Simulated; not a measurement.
Species: Am XLIII. Configuration: [Kr] 4d10 4f7 (the NIST ground configuration).

All-electron calculation, non-relativistic Kohn-Sham, TPSS, spin-polarised, spherical densities, point nucleus; open shells are filled with parallel spins first (spin-orbit coupling, left out, can overturn this in heavy ions); meta-GGA in the generalised Kohn-Sham scheme; relativity is left out, which matters for an element this heavy. Program: a radial shooting solver on a logarithmic mesh with Libxc functionals.

Energy parts (hartree):
part                       energy
total                 -26673.1246
kinetic                26669.8562
electron-nucleus      -59840.9020
Hartree                 6888.6251
exchange-correlation    -390.7039

Orbitals (lengths in bohr, moments of r in powers of bohr):
orbital  occ.  eigenvalue (hartree)       <r^4>      <r>
1s up       1             -4009.966   2.877e-07  0.01591
1s down     1             -4009.967   2.877e-07  0.01591
2s up       1             -750.5743  0.00004476  0.06650
2s down     1             -750.5559  0.00004474  0.06649
2p up       3             -728.7912  0.00002770  0.05606
2p down     3             -728.7798  0.00002769  0.05606
3s up       1             -235.8363    0.001390   0.1643
3s down     1             -235.3171    0.001384   0.1641
3p up       3             -225.2521    0.001200   0.1557
3p down     3             -224.7827    0.001194   0.1555
3d up       5             -205.6161   0.0007578   0.1347
3d down     5             -205.2765   0.0007525   0.1345
4s up       1             -99.98321     0.02182   0.3343
4s down     1             -99.49753     0.02199   0.3350
4p up       3             -95.02933     0.02164   0.3311
4p down     3             -94.52693     0.02184   0.3319
4d up       5             -85.95281     0.02039   0.3210
4d down     5             -85.40008     0.02065   0.3221
4f up       7             -73.90530     0.01572   0.2952
4f down     0             -73.21844     0.01606   0.2964

The highest occupied level is 4f up at -2011.1 eV. Summed over all electrons, <r^2> = 3.344 bohr^2, which gives a Langevin (diamagnetic) susceptibility term of -2.65 x 10^-6 cm^3/mol. For comparison, the ionisation energy in NIST's Atomic Spectra Database is 1980 eV (theoretical). In exact Kohn-Sham theory the highest level is minus the ionisation energy; the functional's error, spin-orbit coupling or QED terms that a run lacks, the filling of open shells and the uncertainty of a tabulated value can all part the two. Virial ratio -V/T = 2.00012. The electron density at the nucleus is 6.191e+05 e/bohr^3. The density falls to 0.001 e/bohr^3 at r = 0.95 bohr. Spin moment in Bohr magnetons: 7.

Run time: the calculation behind this took 0.16 s on one thread (processor not recorded).
